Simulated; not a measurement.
Reactions of FH$_{7}$N$_{2}$SSi$_{2}$ (`N[SiH2]S[SiH](N)F`).

Program: an electronic-structure code. Geometries: PBE0-D4/def2-TZVP. ΔE: electronic, gas phase. CCSD(T)/CBS adds triple-zeta CCSD(T) − MP2 to the extrapolated MP2 energy (def2 sets, frozen cores). This one scheme is used for every species. DFT in def2-TZVPP. Each species was taken in one conformer, which may not be the lowest.

```
                                                                                         reaction  CCSD(T)/CBS(def2) (kJ/mol)
                                            `N[SiH2]S[SiH](N)F` + H–F → `N[SiH2]F` + `N[SiH](F)S`                         -79
                                            `N[SiH2]S[SiH](N)F` + H₂O → `N[SiH2]S[SiH](N)O` + H–F                          34
                  `N[SiH2]S[SiH](N)F` + `N[Si](O)(Cl)Cl` → `N[SiH2]O[Si](N)(Cl)Cl` + `N[SiH](F)S`                         -57
                       `N[SiH2]S[SiH](N)F` + `N[SiH](N)O` → `N[Si@H](O)N[Si@@H](N)F` + `N[SiH2]S`                         -10
                                           `N[SiH2]S[SiH](N)F` + HCl → `N[SiH2]S[SiH](N)Cl` + H–F                          42
                      `N[SiH2]S[SiH](N)F` + `N[SiH](F)S` → `N[Si@@H](F)S[Si@@H](N)F` + `N[SiH2]S`                           6
`N[SiH2]S[SiH](N)F` + `N[Si@H](Cl)O[Si@@H](N)O` → `N[SiH2]O[SiH](N)Cl` + `N[Si@H](F)S[Si@@H](N)O`                           ?
                        `N[SiH2]S[SiH](N)F` + `OC(F)(F)Cl` → `N[Si@H](F)S[Si@@H](N)O` + `FC(F)Cl`                           ?
                    `N[SiH2]S[SiH](N)F` + `CS[SiH](Cl)Cl` → `N[SiH2]S[SiH](N)Cl` + `CS[SiH](F)Cl`                           1
                                         `N[SiH2]S[SiH](N)F` + CH₃OH → `CO[SiH2]N` + `N[SiH](F)S`                           ?
```

Problem. Fill in the missing values. (Estimate.)

Solution. Computed: `N[SiH2]S[SiH](N)F` + `N[Si@H](Cl)O[Si@@H](N)O` → `N[SiH2]O[SiH](N)Cl` + `N[Si@H](F)S[Si@@H](N)O`: +2.4 kJ/mol; `N[SiH2]S[SiH](N)F` + `OC(F)(F)Cl` → `N[Si@H](F)S[Si@@H](N)O` + `FC(F)Cl`: -152.7 kJ/mol; `N[SiH2]S[SiH](N)F` + CH₃OH → `CO[SiH2]N` + `N[SiH](F)S`: -34.5 kJ/mol.

Largest T1 diagnostic: 0.012, for `N[Si@H](F)S[Si@@H](N)O`.

Wall times of runs on species here (2 to 15 atoms): PBE0-D4/def2-TZVPP single point (23 runs), 0.15 to 19 s each on 2 to 4 threads, plus one NVIDIA H100 GPU for 9 of the runs; PBE0-D4/def2-TZVP vibrational analysis (13 runs), 0.8 s to 8.4 min each on 2 to 4 threads, plus one NVIDIA H100 GPU for one of the runs. They ran on various AMD EPYC and Arm Neoverse processors (where recorded). Some hosts and some GPUs were shared, so the times are rough. The program was a development build.
